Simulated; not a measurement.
Program: an electronic-structure code. Geometries: PBE0-D4/def2-TZVP. ΔE: electronic, gas phase. CCSD(T)/CBS is the MP2 limit (def2-TZVPP, def2-QZVPP) plus CCSD(T) − MP2 in def2-TZVPP, frozen cores. This one scheme is used for every species. DFT in def2-TZVPP. Each species was taken in one conformer, which may not be the lowest.

Reaction (substitution at a C–C bond): `C=C(F)C=C(F)F` + NH₃ → `NC=C(F)F` + `C=CF`

CCSD(T)/CBS gives +0.58 eV.

Q: Another level gave +0.66 eV. Which?
A. LC-ωPBE/def2-TZVPP
B. CAM-B3LYP-D4/def2-TZVPP
C. MP2/def2-TZVPP
D. LDA (SPW92)/def2-TZVPP

A: C. MP2/def2-TZVPP 0.66, CAM-B3LYP-D4 0.53, LC-ωPBE 0.49, LDA (SPW92) 0.60 eV.

Largest T1 diagnostic among the species: 0.013.

In def2-TZVPP, CCSD(T) changes the Hartree–Fock value by +0.10 eV (the triples alone add +0.03 eV) and MP2 changes it by +0.17 eV. The D4 term adds +0.04 eV with B3LYP and +0.02 eV with PBE0; it sums over pairs of atoms, weighted by their polarisabilities, and B3LYP, whose exchange is more repulsive, gets the larger term. Leaving LDA and LC-ωPBE aside and taking each functional with its dispersion term where it has one, the values, not all of them listed here, spread over 0.17 eV, from ωB97X-V to B97M-V. LDA lies +0.04 eV from PBE without D4.

B3LYP here is the variant with VWN-RPA as its local correlation; programs differ in this.

CCSD(T)/CBS has its own doubt, a few kJ/mol and more with outer-core shells, so smaller differences from it don't rank the levels.

Wall-clock times of runs on species here (4 to 10 atoms): PBE0-D4/def2-TZVPP single point (4 runs), 0.46 to 7 s each; B3LYP-D4/def2-TZVPP single point (4 runs), 0.83 to 10 s each; PBE0-D4/def2-TZVP relaxation (4 runs), 2.4 to 78 s each; PBE0-D4/def2-TZVP vibrational analysis (4 runs), 7.5 s to 4 min each. They ran on 2 to 4 threads of various AMD EPYC, Arm Neoverse and Intel Xeon processors (where recorded). Some hosts were shared with other jobs. The program was a development build.
